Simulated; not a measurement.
A set of 12 reactions (group exchange), with CCSD(T)/CBS values in kJ/mol:

```json
{"reaction": "`C[CH]([AlH2])OC=O` + `[CH3][GaH2]` → `[AlH2][CH2][GaH2]` + `CCOC=O`", "ΔE": "-47.1"}
{"reaction": "`CC(=O)[SeH]` + `C=NBI` → `C=NB[SeH]` + `CC(=O)I`", "ΔE": "5.0"}
{"reaction": "`C[O][Zn][CH3]` + `C=CS[Si](Cl)(Cl)Cl` → `[CH3][Zn][S][Si](Cl)(Cl)Cl` + `C=COC`", "ΔE": "-93.9"}
{"reaction": "`[Br][SnH3]` + `C[SiH2]C` → `C[SiH](C)[SnH3]` + HBr", "ΔE": "79.2"}
{"reaction": "`[Cl][Bi]([Cl])[Cl]` + CH₄ → `[CH3][Bi]([Cl])[Cl]` + HCl", "ΔE": "106.9"}
{"reaction": "`CCCC(CC)CC` + CH₄ → `CCCC(C)CC` + `CC`", "ΔE": "5.4"}
{"reaction": "`NC(N)([SiH3])S` + CH₄ → `CC(N)([SiH3])S` + NH₃", "ΔE": "-30.5"}
{"reaction": "`CNB(N)O` + `OC(F)[TeH]` → `NB(O)[TeH]` + `CNC(O)F`", "ΔE": "16.5"}
{"reaction": "`[NH2][Ge][OH]` + `CCC(C)=O` → `C[CH2][Ge][NH2]` + `CC(=O)O`", "ΔE": "60.4"}
{"reaction": "`Cl/C=C/Cl` + CH₄ → `C/C=C/Cl` + HCl", "ΔE": "-28.9"}
{"reaction": "`OCBO[SiH3]` + `B[SiH2]Cl` → `[SiH3]B[SiH2]Cl` + `OBCO`", "ΔE": "83.5"}
{"reaction": "`N[SiH2][SiH2]N` + CH₃OH → `N[SiH2][SiH2]CO` + NH₃", "ΔE": "59.8"}
```

Isolated molecules relaxed with PBE0-D4/def2-TZVP; ΔE leaves out vibrations. CCSD(T)/CBS adds triple-zeta CCSD(T) − MP2 to the extrapolated MP2 energy (def2 sets, frozen cores). This one scheme is used for every species. Double bonds are as drawn, so ΔE can hold a change between cis and trans. Functionals use def2-TZVPP. B3LYP here is the variant with VWN-RPA as its local correlation; programs differ in this. Elements past krypton have def2 core potentials. For Bi, Br, Ga, Ge, I, Se, Sn, Te outer-core shells are correlated without core-valence functions, which leaves a few kJ/mol of doubt a bond. Scalar relativity is left out up to krypton. Each species was taken in one conformer, which may not be the lowest. Close contacts that the SMILES don't draw, and that count in the energies: O···Al 2.06 Å in `C[CH]([AlH2])OC=O`; Cl···Zn 2.90 Å in `[CH3][Zn][S][Si](Cl)(Cl)Cl`.

(1) Give the mean, mean absolute and largest difference (level minus CCSD(T)/CBS, kJ/mol) for: PBE0-D4, B3LYP-D4, ωB97X-V, ωB97M-V, B2PLYP, r2SCAN, B3LYP, CCSD/def2-TZVPP, CCSD(T)/def2-TZVPP, HF/def2-QZVPP, MP2/def2-QZVPP, SCS-MP2/def2-QZVPP, HF/CBS(def2), MP2/CBS(def2). (Estimate.)

The largest T1 diagnostic in the set is 0.015, for `C[O][Zn][CH3]` (customary mark 0.02).

CCSD(T)/CBS is a level of theory with its own doubt, and the functionals carry their triple-zeta basis error, so these figures describe this set and don't rank the functionals.

Results:

(1) The calculation gave: 
```csv
level,mean,mean absolute,largest
PBE0-D4,-2.9,5.5,-18.4
B3LYP-D4,3.4,4.5,12.2
ωB97X-V,0.9,2.7,5.3
ωB97M-V,0.9,2.2,-6.6
B2PLYP,3.0,4.2,7.6
r2SCAN,0.7,5.6,12.4
B3LYP,3.7,5.9,13.9
CCSD/def2-TZVPP,-0.7,2.8,-8.2
CCSD(T)/def2-TZVPP,-1.2,2.3,-8.3
HF/def2-QZVPP,5.6,13.5,35.0
MP2/def2-QZVPP,1.4,2.6,8.4
SCS-MP2/def2-QZVPP,3.3,3.7,14.4
HF/CBS(def2),5.7,13.6,35.3
MP2/CBS(def2),1.6,2.9,7.7
```

Wall-clock times of runs on species here (2 to 26 atoms): PBE0-D4/def2-TZVPP single point (43 runs), 0.2 to 9 s each on 2 to 6 threads, plus one NVIDIA H100 GPU for 5 of the runs; wB97X-V/def2-TZVPP single point (43 runs), 0.6 to 16 s each on 2 to 6 threads, plus one NVIDIA H100 GPU for 5 of the runs; wB97M-V/def2-TZVPP single point (43 runs), 0.8 to 27 s each on 2 to 6 threads, plus one NVIDIA H100 GPU for 5 of the runs; CCSD(T)/def2-QZVPP single point (6 runs), 0.95 s to 4.8 min each on 2 threads; PBE0-D4/def2-TZVP relaxation (43 runs), 0.65 s to 3.3 min each on 2 to 6 threads, plus one NVIDIA H100 GPU for 6 of the runs; PBE0-D4/def2-TZVP vibrational analysis (31 runs), 1.5 s to 5.2 min each on 2 to 4 threads, plus one NVIDIA H100 GPU for 2 of the runs. They ran on various AMD EPYC, Arm Neoverse and Intel Xeon processors (where recorded). Some hosts and some GPUs were shared, and the program was a development build.
